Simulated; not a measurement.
`B[CH](C)[ZnH]` → `B[CH2][Zn][CH3]`  (isomerisation)

Computed with an electronic-structure code on PBE0-D4/def2-TZVP structures; ΔE is electronic, products minus reactants. CCSD(T)/CBS adds triple-zeta CCSD(T) − MP2 to the extrapolated MP2 energy (def2 sets, frozen cores). Scalar relativity is left out up to krypton. One conformer a species, not always the lowest.

```
          species  SCS-MP2/def2-QZVPP energy (Eh)
  `B[CH](C)[ZnH]`                     -1883.33875
`B[CH2][Zn][CH3]`                     -1883.35671
```

(1) Work out ΔE.

Largest T1 diagnostic among the species: 0.014.

Answers

(1) ΔE = (-1883.35671) − (-1883.33875) = -0.01796 Eh = -11.3 kcal/mol. CCSD(T)/CBS gives -10.9 kcal/mol.

The D4 term adds +1.3 kcal/mol with B3LYP and +0.7 kcal/mol with PBE0; it sums over pairs of atoms, weighted by their polarisabilities, and B3LYP, whose exchange is more repulsive, gets the larger term.

B3LYP here is the variant with VWN-RPA as its local correlation; programs differ in this.

Wall times of runs on species here (11 atoms): PBE0-D4/def2-TZVP relaxation (2 runs), 17 to 29 s each. They ran on 4 threads of Arm Neoverse V2 or Intel Xeon Platinum 8488C. The hosts were shared, and the program was a development build.
